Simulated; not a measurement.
Reactions of `N[SiH]1OC1Cl`.

Gas-phase electronic energies from the program, PBE0-D4/def2-TZVP geometries. CCSD(T)/CBS is the MP2 limit (def2-TZVPP, def2-QZVPP) plus CCSD(T) − MP2 in def2-TZVPP, frozen cores. This one scheme is used for every species, atoms too. For atomizations the MP2-based limit and the directly extrapolated one differ by several kJ/mol either way, and by 10 to 25 for some Ge, Se and Sn compounds, so smaller differences from it don't rank the levels. Functionals use def2-TZVPP. Open shells (•) are unrestricted, without spin–orbit coupling. Spin–orbit coupling would lower the free atoms: a little for C, Cl, O, Si. One conformer a species, not always the lowest.

| reaction | PBE0-D4 (kJ/mol) | CCSD(T)/def2-SVP (kJ/mol) | B97M-V (kJ/mol) |
| --- | --- | --- | --- |
| `N[Si@H]1O[C@H]1Cl` + H₂S → `S[Si@H]1O[C@@H]1Cl` + NH₃ | 6 | 15 | 8 |
| `N[Si@H]1O[C@H]1Cl` → C• + Cl• + 4 H• + N• + O• + Si• | 3223 | 2929 | 3231 |
| `N[Si@H]1O[C@H]1Cl` → `N=C(Cl)[SiH2]O` | -20 | -61 | -24 |
| `N[Si@H]1O[C@H]1Cl` + H–F → `F[Si@H]1O[C@@H]1Cl` + NH₃ | -57 | -61 | -72 |
| `N[Si@H]1O[C@H]1Cl` + H₂ → `ClC1O[SiH2]1` + NH₃ | 57 | 43 | 58 |
| `N[Si@H]1O[C@H]1Cl` + H₂O → `O[Si@@H]1O[C@@H]1Cl` + NH₃ | -35 | -39 | -43 |

(1) Give the CCSD(T)/CBS values in the same order. (An estimate is asked.)

Largest T1 diagnostic: 0.014, for `ClC1O[SiH2]1`.

Answers

(1) Computed: 12, 3223, -28, -60, 60, -36 kJ/mol.

Wall times of runs on species here (2 to 9 atoms): CCSD(T)/def2-QZVPP single point (5 runs), 0.15 to 10 s each on 2 threads; PBE0-D4/def2-TZVP vibrational analysis (11 runs), 0.15 s to 3.1 min each on 2 to 4 threads. They ran on various AMD EPYC, Arm Neoverse and Intel Xeon processors (where recorded). Some hosts were shared, and the program was a development build.
